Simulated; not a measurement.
Two isomers of CH3FOZn: A = `FC[O][ZnH]`, B = `O[CH2][Zn][F]`.

Program: an electronic-structure code. Geometries: PBE0-D4/def2-TZVP. ΔE: electronic, gas phase. CCSD(T)/CBS is the MP2 limit (def2-TZVPP, def2-QZVPP) plus CCSD(T) − MP2 in def2-TZVPP, frozen cores. DFT in def2-TZVPP. B3LYP here is the variant with VWN-RPA as its local correlation; programs differ in this. Scalar relativity is left out up to krypton. One conformer a species, not always the lowest.

Question: Which isomer does CCSD(T)/CBS put lower? Give the gap. (Estimate.)

Answer: The calculation gave: B, by 6.6 kcal/mol.

Question: Give E(B) − E(A) in kcal/mol with HF/def2-TZVPP, ωB97M-V, B2PLYP, MP2/def2-TZVPP, PBE-D4, PBE0-D4, B3LYP-D4. (Best estimate.)

Answer: Computed: HF/def2-TZVPP 1.0, ωB97M-V -3.9, B2PLYP -5.2, MP2/def2-TZVPP -5.8, PBE-D4 -6.9, PBE0-D4 -5.2, B3LYP-D4 -5.2. The order is the other way round with HF/def2-TZVPP.

Largest T1 diagnostic: 0.016.

From PBE to PBE0 (25 % exact exchange), in def2-TZVPP and without D4, E(B) − E(A) moves by +1.8 kcal/mol. In def2-TZVPP, CCSD(T) changes the Hartree–Fock value by −4.5 kcal/mol (the triples alone add −0.1 kcal/mol) and MP2 by −6.8 kcal/mol.

Wall-clock times of runs on species here (7 atoms): PBE-D4/def2-TZVPP single point (2 runs), 1.4 to 2 s each; PBE0-D4/def2-TZVP vibrational analysis, 55 s. They ran on 4 threads of Arm Neoverse V1 or Arm Neoverse V2. The hosts were shared, so the times are rough. The program was a development build.
